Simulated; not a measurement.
Species: the hafnium ion Hf3+. Configuration: [Xe] 4f14 6d1 (not the ground configuration). All-electron calculation, scalar-relativistic Kohn-Sham, PBE, spin-polarised, spherical densities, finite nucleus; open shells are filled with parallel spins first (spin-orbit coupling, left out, can overturn this in heavy ions); Fermi nuclear charge, rms radius 5.347 fm. Program: a radial shooting solver on a logarithmic mesh with Libxc functionals.

Unscreened Slater integrals over Kohn-Sham orbitals (hartree). They are taken over the spin-up orbitals.

integral       value
F0(6d,6d)    0.20132
F2(6d,6d)    0.11031
F4(6d,6d)   0.076635
F0(6d,4f)    0.27562
F2(6d,4f)   0.029812
F4(6d,4f)   0.012914
G1(6d,4f)   0.010020
G3(6d,4f)  0.0093179
G5(6d,4f)  0.0074121
F0(6d,5p)    0.26353
F2(6d,5p)   0.055896
G1(6d,5p)   0.036885
G3(6d,5p)   0.025443
F0(6d,5s)    0.26744
G2(6d,5s)   0.030129
F0(4f,4f)     1.3858
F2(4f,4f)    0.65780
F4(4f,4f)    0.41251
F6(4f,4f)    0.29671
F0(4f,5p)    0.83433
F2(4f,5p)    0.27476
G2(4f,5p)    0.13293
G4(4f,5p)    0.10446
F0(4f,5s)    0.93966
G3(4f,5s)    0.16132
F0(5p,5p)    0.68880
F2(5p,5p)    0.37273
F0(5p,5s)    0.73650
G1(5p,5s)    0.49219
F0(5s,5s)    0.79916

Derived for the open shells (J is the average intra-shell exchange parameter used in DFT+U). 6d: Racah B = F2/49 - 5 F4/441 = 0.001382 hartree, C = 35 F4/441 = 0.006082 hartree, C/B = 4.40, F4/F2 = 0.695, J = (F2 + F4)/14 = 0.01335 hartree.

Timing: the run behind this needed 0.33 s (wall time) on one thread (processor not recorded).
